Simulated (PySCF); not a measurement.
A species of formula C4H11NO3Si has this rotational fingerprint, computed with PBE0/pcSseg-1 in PySCF (dipole) on a GFN2-xTB geometry, gas phase:

| Quantity | Value |
| --- | --- |
| Rotational constants | A = 2193, B = 738.0, C = 617.4 MHz |
| Dipole components | \|μa\| = 0.50 D, \|μb\| = 2.01 D, \|μc\| = 1.40 D |
| Inertial defect | -96.70 u·Å² |
| κ | -0.85 |

Question: Which structure is it? (One computed conformer of each.)
A. `[CH3:1][N:2]([CH3:3])[Si@H:4]([OH:5])[CH2:6][C:7](=[O:8])[OH:9]` with C1–N2–Si4–O5 170°, N2–Si4–O5–H -133°, N2–Si4–C6–C7 162°, Si4–C6–C7–O8 -64°, C6–C7–O9–H -176°
B. `[CH3:1][NH:2][Si@@H:3]([OH:4])[O:5][C@H:6]([CH3:7])[CH:8]=[O:9]` with C1–N2–Si3–O4 42°, N2–Si3–O4–H 180°, N2–Si3–O5–C6 151°, Si3–O5–C6–C7 161°, O5–C6–C8–O9 -8°
C. `[CH3:1][N:2]([CH3:3])[SiH2:4][O:5][CH2:6][C:7](=[O:8])[OH:9]` with C1–N2–Si4–O5 162°, N2–Si4–O5–C6 159°, Si4–O5–C6–C7 -73°, O5–C6–C7–O8 9°, C6–C7–O9–H 180°
D. `[CH3:1][C@@H:2]([O:3][CH:4]=[O:5])[O:6][Si@H:7]([CH3:8])[NH2:9]` with C1–C2–O3–C4 -164°, C2–O3–C4–O5 4°, C1–C2–O6–Si7 112°, C2–O6–Si7–C8 163°, O6–Si7–N9–H 173° and 36°
E. `[CH3:1][C@@H:2]([CH2:3][C:4](=[O:5])[OH:6])[O:7][SiH2:8][NH2:9]` with C1–C2–C3–C4 -70°, C2–C3–C4–O5 -24°, C3–C4–O6–H 178°, C1–C2–O7–Si8 168°, C2–O7–Si8–N9 67°
F. `[CH3:1][C@@H:2]([O:3][CH:4]=[O:5])[O:6][Si@@H:7]([CH3:8])[NH2:9]` with C1–C2–O3–C4 -152°, C2–O3–C4–O5 2°, C1–C2–O6–Si7 163°, C2–O6–Si7–C8 84°, O6–Si7–N9–H -13° and -156°

Answer: E. It is C[C@@H](CC(=O)O)O[SiH2]N, an asymmetric top, point group C1. The candidates at the same level (rigid rotor, commonest isotopes):

```json
{"SMILES": "C[C@@H](OC=O)O[Si@@H](C)N", "A (MHz)": "1804", "B (MHz)": "1106", "C (MHz)": "770.4", "μa (D)": "0.04", "μb (D)": "0.91", "μc (D)": "1.67", "Δ (u·Å²)": "-81.17", "point group": "C1", "rotor": "asymmetric top"}
{"SMILES": "C[C@@H](CC(=O)O)O[SiH2]N", "A (MHz)": "2193", "B (MHz)": "738.0", "C (MHz)": "617.4", "μa (D)": "0.50", "μb (D)": "2.01", "μc (D)": "1.40", "Δ (u·Å²)": "-96.70", "point group": "C1", "rotor": "asymmetric top"}
{"SMILES": "CN(C)[Si@H](O)CC(=O)O", "A (MHz)": "2852", "B (MHz)": "778.7", "C (MHz)": "660.9", "μa (D)": "0.09", "μb (D)": "2.23", "μc (D)": "0.27", "Δ (u·Å²)": "-61.51", "point group": "C1", "rotor": "asymmetric top"}
{"SMILES": "C[C@@H](OC=O)O[Si@H](C)N", "A (MHz)": "1798", "B (MHz)": "1021", "C (MHz)": "823.0", "μa (D)": "0.13", "μb (D)": "0.32", "μc (D)": "0.03", "Δ (u·Å²)": "-162.26", "point group": "C1", "rotor": "asymmetric top"}
{"SMILES": "CN[Si@@H](O)O[C@H](C)C=O", "A (MHz)": "2563", "B (MHz)": "853.0", "C (MHz)": "695.3", "μa (D)": "3.02", "μb (D)": "1.58", "μc (D)": "0.30", "Δ (u·Å²)": "-62.82", "point group": "C1", "rotor": "asymmetric top"}
{"SMILES": "CN(C)[SiH2]OCC(=O)O", "A (MHz)": "3341", "B (MHz)": "666.7", "C (MHz)": "621.2", "μa (D)": "1.50", "μb (D)": "0.26", "μc (D)": "0.20", "Δ (u·Å²)": "-95.79", "point group": "C1", "rotor": "near-prolate asymmetric top"}
```

`CN(C)[SiH2]OCC(=O)O` has A 52 % too high; `C[C@@H](OC=O)O[Si@H](C)N` has B 38 % too high; `C[C@@H](OC=O)O[Si@@H](C)N` has B 50 % too high; `CN[Si@@H](O)O[C@H](C)C=O` has A 17 % too high; `CN(C)[Si@H](O)CC(=O)O` has A 30 % too high. No structure here is proved a minimum.

Cost: 6 timed runs behind this (PBE0/pcSseg-1 NMR shielding; inputs of 20 atoms) needed 46 to 83 s of wall time each (median 53 s), on one thread of Arm Neoverse N1 or Arm Neoverse V1. The hosts were shared, so the times are rough.
